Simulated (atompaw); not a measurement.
How hard is this holmium PAW (atompaw) potential?

```json
{
  "Element": "Ho (Z = 67)",
  "Generator": "atompaw 4.2.0.5",
  "Type": "PAW",
  "Functional": "PBE",
  "Relativity": "scalar-relativistic",
  "Frozen core": "[Kr] 4d10",
  "Valence charge": "21",
  "Reference configuration": "4f11 5s2 5p6 5d0 6s0 6p0 (charge +2)",
  "Partial waves": "5s (bound): rc 2.20 bohr; 6s (bound, empty): rc 3.00 bohr; 5p (bound): rc 1.65 bohr; 6p (bound, empty): rc 3.00 bohr; 5d (bound, empty): rc 3.00 bohr; 5d channel at -0.4 Ry: rc 3.00 bohr; 4f (bound): rc 0.90 bohr; 4f channel at 2.6 Ry: rc 0.90 bohr",
  "Local potential": "troulliermartins scheme with l = 4 at 0 Ry, radius 2.40 bohr",
  "Core correction": "smooth core density matched at 2.80 bohr",
  "Augmentation charge": "besselshape compensation charge, radius 2.60 bohr; PAW radius 3.00 bohr; waves and projectors: custom rrkj gramschmidtortho"
}
```

The pseudo-atom Hamiltonian at the reference potential is diagonalised in spherical Bessel functions j_l(qr) that vanish at 20 bohr, with q² up to the cutoff. All-electron valence levels (Ry): 5s -4.7529, 6s -1.0802, 5p -2.9460, 6p -0.7508, 5d -0.9937, 4f -1.2700.

How do the lowest levels (Ry) of each channel move with the cutoff, and are there ghosts?

```
cutoff (Ry)     s #1     s #2     p #1     p #2     d #1     d #2     f #1  Σ f·Δε (mRy)
          8  -4.7288  -1.0801  -2.3613  -0.7506  -1.3149  -0.9603  -0.2903       14333.3
         18  -4.7527  -1.0802  -2.9298  -0.7508  -1.8143  -0.9937  -0.2928       10846.5
         35  -4.7529  -1.0802  -2.9458  -0.7508  -1.9111  -0.9937  -0.2943       10733.3
         55  -4.7529  -1.0802  -2.9459  -0.7508  -1.9120  -0.9937  -0.2970       10702.5
         90  -4.7529  -1.0802  -2.9460  -0.7508  -1.9120  -0.9937  -0.5509        7909.9
        140  -4.7529  -1.0802  -2.9460  -0.7508  -1.9121  -0.9937  -1.2388         343.2
        230  -4.7529  -1.0802  -2.9460  -0.7508  -1.9121  -0.9937  -1.2685          15.8
        400  -4.7529  -1.0802  -2.9460  -0.7508  -1.9121  -0.9937  -1.2700           0.0
```

Result: ghost state, extra bound levels that the all-electron valence spectrum of the same l lacks: d at -26.0 eV (a true bound ghost makes a file unfit for plane-wave use); 10 mRy is reached at 260 Ry and 1 mRy at over 300 Ry.

Run time: the atompaw run behind this took 24 s on one thread (processor not recorded).
